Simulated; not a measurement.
Spin states of [Al(Me)(OH)]+ ([CH3][Al+][OH]). Each multiplicity (1, 3) was relaxed separately from this start (or a copy with other small noise):

```xyz
7

Al     0.1028    -0.5445     0.3572
C     -0.1873     1.0536    -0.7486
H     -0.8772     1.6772    -0.2499
H     -0.5182     0.7518    -1.7519
H      0.7666     1.5617    -0.7842
O      0.2312    -1.8954     1.2755
H      0.4821    -2.6045     1.9021
```

Charge 1. Energies are electronic, without zero-point terms. Only these multiplicities were tried. The multiplicity alone is fixed; the spatial state is the one that the search reached.

Problem. Give the order of the spin states from PBE/def2-TZVP (unrestricted).

Solution. Singlet < triplet. The singlet lies lowest; the triplet follows 70.1 kcal/mol above it.

```
state    ΔE (kcal/mol)  <S²>  point group                bonding                                                      Hessian
-------  -------------  ----  -----------  ---------------------  -----------------------------------------------------------
singlet            0.0  0.00           Cs     same bonds, linear  not proven a minimum (small imaginary modes left: 23i cm⁻¹)
triplet           70.1  2.00           Cs  same bonds, bent, 97°                                                      minimum
```

- singlet: distances Al1–C2 1.916 Å, Al1–O6 1.616 Å; angles at Al1 177°.
- triplet: distances Al1–C2 2.217 Å, Al1–O6 1.698 Å; angles at Al1 97°.
